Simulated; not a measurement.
Start from `CC(C)OB(N)F` and change one atom or group to get `BOC(C)C`.

PBE0-D4/def2-TZVP geometries, multiplicity 1. Each molecule was computed in one conformer, which needn't be the lowest.

```json
{"property": "HOMO–LUMO gap (ωB97M-V/def2-TZVPP) / eV", "`CC(C)OB(N)F`": "12.17"}
{"property": "HOMO–LUMO gap (B3LYP/def2-TZVPP) / eV", "`CC(C)OB(N)F`": "7.94"}
{"property": "zero-point energy (PBE0-D4/def2-TZVP) / kJ/mol", "`CC(C)OB(N)F`": "350.1"}
{"property": "size of the dipole moment (PBE/def2-TZVPP) / D", "`CC(C)OB(N)F`": "0.80"}
{"property": "HOMO–LUMO gap (PBE0/def2-TZVPP) / eV", "`CC(C)OB(N)F`": "8.53"}
{"property": "LUMO energy (PBE0/def2-TZVPP) / eV", "`CC(C)OB(N)F`": "0.94"}
```

Q: Give the same properties after the change, and the shifts. (An estimate is asked.)

A: the program gave:
| property | `BOC(C)C` | shift |
| --- | --- | --- |
| HOMO–LUMO gap (ωB97M-V/def2-TZVPP) / eV | 12.38 | 0.21 |
| HOMO–LUMO gap (B3LYP/def2-TZVPP) / eV | 7.74 | -0.20 |
| zero-point energy (PBE0-D4/def2-TZVP) / kJ/mol | 315.5 | -34.6 |
| size of the dipole moment (PBE/def2-TZVPP) / D | 1.88 | 1.08 |
| HOMO–LUMO gap (PBE0/def2-TZVPP) / eV | 8.19 | -0.34 |
| LUMO energy (PBE0/def2-TZVPP) / eV | -0.28 | -1.22 |

With PBE0 the HOMO falls by 0.87 eV and the LUMO falls by 1.22 eV, so the gap narrows by about 0.35 eV. PBE moves the HOMO by -0.89 eV and ωB97M-V by -0.87 eV. The zero-point energy changes by -34.6 kJ/mol with -6 modes. Dipoles are sizes alone; their direction can turn.

B3LYP here is the variant with VWN-RPA as its local correlation; programs differ in this.

Positive LUMOs are unbound, so they and the gaps depend on the basis.

Wall-clock times of runs on species here (14 to 16 atoms): PBE0-D4/def2-TZVPP single point (2 runs), 1.9 to 2.9 s each on 2 to 4 threads, plus one NVIDIA H100 GPU for one of the runs; PBE0-D4/def2-TZVP vibrational analysis (2 runs), 1.9 to 2.8 min each on 2 to 4 threads, plus one NVIDIA H100 GPU for one of the runs. The processor was AMD EPYC 7R13 (where recorded). Some hosts and some GPUs were shared with other jobs. The program was a development build.
